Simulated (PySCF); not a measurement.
## Telling isomers of C$_{9}$H$_{3}$N$_{3}$ apart by NMR

Theoretical values (PySCF 2.14.0 with density-fitted response routines): couplings computed with B3LYP/pcJ-1 (spin–dipole term left out of most H,H and C,H couplings), geometry from PBE0-D3(BJ)/def2-SVP, NMR shieldings at PBE0/pcSseg-1/GIAO. Equivalent nuclei averaged, a single conformation, relativity neglected, isolated molecule.

Chemical shifts δ = σref − σ; TMS for $^{1}$H (31.27 ppm), $^{13}$C (184.41 ppm), all at this level. Multiplet labels drop J under 1 Hz and among equivalent protons, and merge close values. Unscaled 3J(H,H) run several per cent high. Shifts are as computed. Against solution values, carbons near 30 ppm lie about +2 ppm off and those near 130 ppm about +5 ppm. Of 1309 compounds with measured shifts, 239 miss one by over three times the rms of a fit or turn the order of signals round; such compounds aren't used in these exercises.

(1) Tabulate the signals of `N#Cc1ccc(C#N)c(C#N)c1`, `N#Cc1cccc(C#N)c1C#N` and their relative energies.

(2) What is the quickest way to tell N#Cc1ccc(C#N)c(C#N)c1 from N#Cc1cccc(C#N)c1C#N?

Results:

(1) 
```json
{"SMILES": "N#Cc1ccc(C#N)c(C#N)c1", "carbon types": "6×C 3×CH", "δC": "144.8, 141.6, 140.4, 124.7, 123.0, 121.7, 121.5, 120.3, 119.8", "δH": "8.01 (d, 1H), 7.89 (m, 1H), 7.87 (m, 1H)", "E rel. (kcal/mol)": "0.0"}
{"SMILES": "N#Cc1cccc(C#N)c1C#N", "carbon types": "6×C 3×CH", "δC": "142.6, 136.9, 125.8, 123.7, 120.1, 118.4", "δH": "7.92 (d, 2H), 7.74 (t, 1H)", "E rel. (kcal/mol)": "2.0"}
```

Energies are electronic energies at PBE0/pcSseg-1 on these geometries, without zero-point or thermal terms, each for the one conformer computed, which needn't be the lowest.

(2) Count the carbon signals: 9 against 6. The first has an aromatic CH at 140.4 ppm, the second an aromatic CH at 136.9 ppm. Their most deshielded carbons lie at 144.8 and 142.6 ppm.

Wall times with 15 atoms in the input: PBE0/pcSseg-1 NMR shielding (2 runs), 12 to 24 s each; B3LYP/pcJ-1 indirect spin-spin coupling (2 runs), 20 to 42 s each. They ran on 2 threads of AMD EPYC 9R45 or Intel Xeon Platinum 8488C. Each time covers all that its run computed. The hosts were shared, so the times are rough.
